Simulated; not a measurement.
The numbers below are computed, except where a source is named.
Cf3+, 95 electrons, occupied as [Rn] 5f9 (the NIST ground configuration). Code: a radial shooting solver on a logarithmic mesh with Libxc functionals. Model: Dirac Kohn-Sham, AM05, spin-unpolarised, spherical densities, finite nucleus; open shells fill j = l - 1/2 first; Fermi nuclear charge, rms radius 5.84 fm (estimated from 0.836 A^(1/3) + 0.57 fm).

Normalised radial functions P(r) = r R(r) (large component), r in bohr:

```
   r/bohr * 5d3/2, o 6s1/2, + 5f5/2 (the largest magnitude, 1.34, reaches the edge; | marks zero, & curves that meet)
0.0006981                             &o
0.0009537                             & o
 0.001303                             & o
  0.00178                             & o
 0.002432                             &  o
 0.003322                             &  o
 0.004538                             &  o
   0.0062                             &  o
  0.00847                             & o
  0.01157                             +&
  0.01568                            o+*
  0.02142                          o  + *
  0.02927                         o   +   *
  0.03999                         o   +     *
  0.05463                            o|+       *
  0.07463                             |  +o      *
    0.102                             |    +o  *
   0.1393                             *o      +
   0.1903                  *   o      |          +
     0.26              *       o      |        +
   0.3552                         *   | + o
   0.4852                    +        |           o   *
   0.6629           +                 | o                        *
   0.9056         +    o              |                     *
    1.237        o   +                |         *
     1.69               o  +          |  *
    2.309                        &    *
    3.154                           +o*
    4.309                             &
    5.887                             &
    8.043                             &
```

5d3/2: eigenvalue -162.60 eV, 2 radial nodes at r = 0.140, 0.379 bohr, <r> = 0.757 bohr, 90 % of the charge inside 1.10 bohr. 6s1/2: eigenvalue -84.071 eV, 5 radial nodes at r = 0.0137, 0.0572, 0.147, 0.323, 0.690 bohr, <r> = 1.29 bohr, 90 % of the charge inside 1.83 bohr. 5f5/2: eigenvalue -33.352 eV, 1 radial node at r = 0.382 bohr, <r> = 1.11 bohr, 90 % of the charge inside 1.77 bohr.

Timing: the run behind this took 0.28 s of wall time on one thread of Arm Neoverse N1. The host was shared with other jobs, which can slow a run.
